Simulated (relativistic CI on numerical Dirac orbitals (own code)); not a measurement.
Electric-dipole lines of Ra L

Calculated at this level of theory: Dirac-Coulomb-Breit CI, orbitals from a KLI potential per configuration, model QED (radiative potential, 1s self-energy scaled to tabulated hydrogen-like ionisation energies), unscaled Slater integrals (own radial code, finite nucleus).

Configurations in the expansion (outside the closed core [Ar] 3d10): 4s2 4p6 4d3, 4s2 4p6 4d2 4f, 4s2 4p5 4d4, 4s2 4p5 4d3 4f, 4s 4p6 4d4, 4s 4p6 4d3 4f, 4s2 4p6 4d2 5s, 4s2 4p6 4d 4f 5s, 4s2 4p6 4d2 5p, 4s2 4p5 4d3 5s, 4p6 4d4 4f, 4s2 4p6 4d2 5f, 4s 4p6 4d2 4f 5s, 4s2 4p6 4d 5s 5p, 4s2 4p6 4d2 6s, 4s2 4p6 4d2 6p, 4s2 4p6 4d2 6f, 4s2 4p6 4d2 7p, 4s2 4p6 4d 4f2, 4s2 4p6 4f3, 4s2 4p5 4d 4f3, 4s 4p6 4d 4f3, 4s2 4p6 4f2 5s, 4p6 4d5, 4p5 4d6, 4p5 4d5 4f, 4s2 4p6 4d 5s2, 4s2 4p6 4f 5s2, 4s2 4p5 4d 4f 5s2, 4s 4p6 4d 4f 5s2. Double excitations out of closed p, d and f shells are left out; levels of such configurations are missing from the list, as are those of other unlisted configurations, and high levels can miss mixing partners. These lack a partner that the ground configuration has and come out too high: 4s2 4p6 4d2 5p, 4s2 4p5 4d3 5s, 4s2 4p6 4d2 5f, 4s2 4p6 4d2 6s, 4s2 4p6 4d2 6p.

```
λ vac (Å)                     Lower                          Upper   A (s⁻¹)  E lower (Ry)  E upper (Ry)
   25.479    4s2 4p6 4d3 2G_7/2 [5]      4s2 4p5 4d4 2D°_5/2 [247]  4.10e+12        3.4860       39.2520
   25.628    4s2 4p6 4d3 2H_9/2 [4]      4s2 4p5 4d4 2F°_7/2 [244]  6.53e+12        3.4815       39.0396
   25.762    4s2 4p6 4d3 4F_9/2 [9]      4s2 4p5 4d4 4D°_7/2 [357]  4.46e+12        6.7000       42.0722
   25.923    4s2 4p6 4d3 4F_7/2 [8]      4s2 4p5 4d4 2F°_5/2 [332]  4.60e+12        6.5029       41.6561
   25.987   4s2 4p6 4d3 4P_5/2 [12]      4s2 4p5 4d4 4D°_7/2 [357]  4.84e+12        7.0057       42.0722
   26.009  4s2 4p6 4d3 2H_11/2 [13]      4s2 4p5 4d4 2G°_9/2 [362]  6.01e+12        7.0661       42.1025
   26.035  4s2 4p6 4d3 2H_11/2 [13]     4s2 4p5 4d4 2H°_11/2 [356]  7.52e+12        7.0661       42.0682
   26.094    4s2 4p6 4d3 4F_3/2 [1]      4s2 4p5 4d4 4D°_1/2 [218]  1.03e+13        0.0000       34.9228
   26.150    4s2 4p6 4d3 2D_5/2 [7]      4s2 4p5 4d4 2D°_5/2 [247]  5.20e+12        4.4037       39.2520
   26.850    4s2 4p6 4d3 2G_7/2 [5]      4s2 4p5 4d4 2G°_7/2 [228]  2.90e+12        3.4860       37.4257
   26.877    4s2 4p6 4d3 2H_9/2 [4]      4s2 4p5 4d4 2H°_9/2 [227]  4.56e+12        3.4815       37.3862
   36.337    4s2 4p6 4d3 4F_3/2 [1]       4s2 4p5 4d4 2F°_5/2 [93]  1.28e+12        0.0000       25.0779
   36.521    4s2 4p6 4d3 4F_3/2 [1]    4s2 4p6 4d2 4f 4G°_5/2 [92]  2.51e+12        0.0000       24.9518
   36.542    4s2 4p6 4d3 4F_5/2 [2]   4s2 4p6 4d2 4f 4G°_7/2 [158]  1.90e+12        3.0765       28.0140
   36.556    4s2 4p6 4d3 2G_7/2 [5]   4s2 4p6 4d2 4f 2H°_9/2 [168]  2.05e+12        3.4860       28.4141
   36.659    4s2 4p6 4d3 4F_5/2 [2]   4s2 4p6 4d2 4f 4G°_5/2 [154]  1.46e+12        3.0765       27.9345
   36.719    4s2 4p6 4d3 4F_3/2 [1]    4s2 4p6 4d2 4f 2D°_3/2 [89]  2.33e+12        0.0000       24.8170
   36.726    4s2 4p6 4d3 4P_3/2 [3]   4s2 4p6 4d2 4f 4D°_3/2 [161]  2.60e+12        3.2950       28.1077
   36.924    4s2 4p6 4d3 2H_9/2 [4]  4s2 4p6 4d2 4f 2H°_11/2 [163]  3.69e+12        3.4815       28.1607
   37.152    4s2 4p6 4d3 2G_7/2 [5]   4s2 4p6 4d2 4f 4G°_7/2 [158]  1.91e+12        3.4860       28.0140
   37.662    4s2 4p6 4d3 4F_7/2 [8]   4s2 4p6 4d2 4f 4G°_9/2 [194]  1.58e+12        6.5029       30.6989
   37.716    4s2 4p6 4d3 2D_5/2 [7]   4s2 4p6 4d2 4f 2F°_5/2 [172]  2.62e+12        4.4037       28.5651
   37.890    4s2 4p6 4d3 4F_9/2 [9]  4s2 4p6 4d2 4f 4G°_11/2 [195]  1.81e+12        6.7000       30.7503
   37.971    4s2 4p6 4d3 4F_9/2 [9]   4s2 4p6 4d2 4f 4G°_9/2 [194]  1.64e+12        6.7000       30.6989
   38.157  4s2 4p6 4d3 2H_11/2 [13]  4s2 4p6 4d2 4f 2I°_13/2 [198]  2.56e+12        7.0661       30.9482
   38.296   4s2 4p6 4d3 2F_7/2 [15]   4s2 4p6 4d2 4f 2G°_9/2 [203]  2.49e+12        7.3917       31.1870
   39.102    4s2 4p6 4d3 2H_9/2 [4]   4s2 4p6 4d2 4f 2G°_9/2 [131]  1.36e+12        3.4815       26.7866
   41.326  4s2 4p6 4d3 2H_11/2 [13]      4s2 4p5 4d4 2G°_9/2 [178]  1.57e+12        7.0661       29.1166
   41.723   4s2 4p6 4d3 2G_9/2 [17]   4s2 4p6 4d2 4f 2G°_9/2 [210]  1.92e+12       10.1245       31.9655
   41.994   4s2 4p6 4d3 2G_9/2 [17]  4s2 4p6 4d2 4f 2H°_11/2 [208]  1.52e+12       10.1245       31.8246
```

Terms are leading LS components. Brackets give the number of a level in order of energy, since labels repeat. The list gives strong lines, with weight on those to low levels, without lines whose two gauges differ by over a factor of 2.5, among the lowest 400 of 9109 levels, so that lines to higher ones, which can be the strongest, are missing. Levels whose partners in the same complex of configurations lie outside the list can be far off, and so can their lines. Rates are taken at the computed energies, electric ones in the length gauge.

At this charge energies of transitions that change n are usually good to better than 1 %, and those within a shell (Δn = 0) to a few per cent.

LS names give the leading component of a level, which can be under half, so a name can repeat, a term be missing and a line seem to break the LS rules.

Cost: the run behind this needed 7.9 s of wall time on one thread of AMD EPYC 9R45 (Zen 5). The host was shared with other jobs.
